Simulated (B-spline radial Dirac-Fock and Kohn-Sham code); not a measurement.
**Subshell photoionisation cross sections of At⁴⁺ against photon energy**

System: At⁴⁺ in the configuration [Xe] 4f14 5d10 6s2 6p1.

Model: the independent-particle Dirac-Slater model, thresholds from Dirac-Fock. Program: a radial atomic solver. Values are in kb; a dash marks an energy below the computed threshold.

| hν (eV) | 3d5/2 | 4f7/2 | 5d3/2 | 5d5/2 | 6p3/2 |
| --- | --- | --- | --- | --- | --- |
| 74.5 | – | – | – | – | 48.7 |
| 115 | – | – | 1420 | 1640 | 20.7 |
| 157 | – | – | 321 | 360 | 12.8 |
| 192 | – | – | 125 | 155 | 9.63 |
| 251 | – | – | 63.8 | 102 | 6.74 |
| 419 | – | 2630 | 67.2 | 112 | 3.59 |
| 558 | – | 2100 | 62.6 | 99.8 | 2.47 |
| 3090 | 308 | 21.3 | 5.03 | 6.88 | 0.170 |
| 5190 | 71.8 | 3.21 | 1.44 | 1.90 | 0.0624 |
| 7180 | 26.5 | 0.905 | 0.599 | 0.775 | 0.0316 |
| 11600 | 5.54 | 0.126 | 0.146 | 0.182 | 0.0106 |
| 16300 | 1.70 | 0.0290 | 0.0494 | 0.0600 | 0.00464 |
| 23300 | 0.471 | 0.00590 | 0.0150 | 0.0176 | 0.00185 |
| 28100 | 0.236 | 0.00251 | 0.00782 | 0.00905 | 0.00112 |
| 28600 | 0.221 | 0.00232 | 0.00735 | 0.00849 | 0.00106 |
| 38100 | 0.0748 | 0.000618 | 0.00265 | 0.00297 | 0.000478 |
| 46700 | 0.0343 | 0.000240 | 0.00127 | 0.00139 | 0.000266 |
| 127000 | 0.000696 | 2.31e-06 | 3.08e-05 | 3.01e-05 | 1.29e-05 |
| 154000 | 0.000332 | 9.64e-07 | 1.51e-05 | 1.45e-05 | 7.10e-06 |

At 154000 eV the multipoles beyond E1 give 67.6 % of 3d5/2, 80.8 % of 4f7/2, 65.2 % of 5d3/2, 67.3 % of 5d5/2, 44.7 % of 6p3/2.

Run: 7.8 s of CPU time on 1 thread of Neoverse-V1 (shared host), peak memory 0.46 GiB.
